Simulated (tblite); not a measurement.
Write Cartesian coordinates for InChI=1S/C6H9FSSi/c1-3-6(2,9)5(8)4-7/h1H,4H2,2,9H3/t6-/m0/s1 as optimised with GFN2-xTB.

```
atom  x, y, z in Å
C1     0.8331    0.2138   -2.4437
C2     0.2925    0.1670   -1.3757
C3    -0.4026    0.0972   -0.1126
C4    -1.9162    0.1171   -0.3331
Si5    0.0797    1.7223    0.8863
C6     0.0439   -1.0249    0.7223
S7    -0.9225   -1.7769    1.8043
C8     1.4501   -1.5305    0.5780
F9     2.3646   -0.5363    0.3325
H10    1.3147    0.2572   -3.3745
H11   -2.4426    0.1970    0.6148
H12   -2.1937    0.9555   -0.9677
H13   -2.2320   -0.8065   -0.8181
H14   -0.5596    1.5822    2.1930
H15   -0.5176    2.8045    0.1056
H16    1.5270    1.8381    0.9648
H17    1.7703   -2.0489    1.4871
H18    1.5022   -2.2217   -0.2750
```

Any rigid rotation of these coordinates is as good. Atoms count from 1 in this order. Of the pairs four or more bonds apart, C2···F9 is among the closest relative to their van der Waals radii: 2.78 Å, 88 % of the sum of Bondi's values. Si5 (SiH3 silicon) is distorted tetrahedral (angles from 103.9° to 113.3°). The C–C distances run from 1.198 Å (C1≡C2, drawn triple) to 1.530 Å (C3–C4, drawn single), a spread of 0.332 Å.

Bonds between heavy atoms (Å): C1≡C2 1.198, C2–C3 1.443, C3–C4 1.530, C3–Si5 1.968, C3–C6 1.468, C6=S7 1.634, C6–C8 1.501, C8–F9 1.373.

Computed geometry: GFN2-xTB, gas phase.

Point group: C1 (no symmetry element, even within 0.4 Å). Its GFN2-xTB frequencies are all real (lowest 54 cm⁻¹). The numbers are those of one conformer (C2–C3–C6–S7 -151°, C3–C6–C8–F9 36°). 3 starts were optimised and ended at 0.00, 2.60 and 6.76 kcal/mol (GFN2-xTB); the lowest of these is shown.

Wall-clock times with 18 atoms in the input: GFN2-xTB geometry optimisation, 0.74 s; GFN2-xTB harmonic vibrations run, 0.86 s. They ran on one thread of Arm Neoverse V1. This isn't a like-for-like benchmark. The hosts were shared, so the times are rough.
